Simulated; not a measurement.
# Relaxing a trial structure of CH6AlMgN

The starting geometry of this gas-phase singlet was optimised with GFN2-xTB.

```xyz
10

C     0.0142    1.8027   -0.6646
Al   -0.9348    0.1334   -0.1440
Mg   -2.0983   -2.2532    0.8310
N    -2.3307   -0.8513   -0.5028
H     0.3198    1.7972   -1.7174
H     0.9233    1.9542   -0.0676
H    -0.6070    2.6964   -0.5328
H    -0.2038   -0.6958    1.0884
H    -3.0747   -0.7644   -1.1885
H    -2.7109   -3.5759    1.4796
```

Predict what it relaxes into with B3LYP-D3(BJ)/def2-SVP.

It keeps its bonds.

The energy falls by 0.20 eV over 36 steps:

```csv
step,E − E(last) (eV)
1,0.200
5,0.012
9,0.010
13,0.010
17,0.008
20,0.005
24,0.002
28,0.000
32,0.000
36,0.000
```

Final geometry (Å):

```yaml
atoms:
  - { symbol: C, position_ang: [-0.0146, 1.7944, -0.6368] }
  - { symbol: Al, position_ang: [-0.9416, 0.1607, -0.1040] }
  - { symbol: Mg, position_ang: [-2.2328, -2.2031, 0.7520] }
  - { symbol: N, position_ang: [-2.1668, -0.9336, -0.7328] }
  - { symbol: H, position_ang: [-0.3436, 2.1544, -1.6252] }
  - { symbol: H, position_ang: [1.0764, 1.6340, -0.6810] }
  - { symbol: H, position_ang: [-0.1886, 2.6036, 0.0932] }
  - { symbol: H, position_ang: [-0.6437, -0.5896, 1.3231] }
  - { symbol: H, position_ang: [-2.6747, -0.8922, -1.6126] }
  - { symbol: H, position_ang: [-2.5727, -3.4853, 1.8054] }
```

Frequencies at the end are all real (lowest 63 cm⁻¹). Run with an electronic-structure code, 80 s on 2 threads of Arm Neoverse V1, with other jobs on the host.
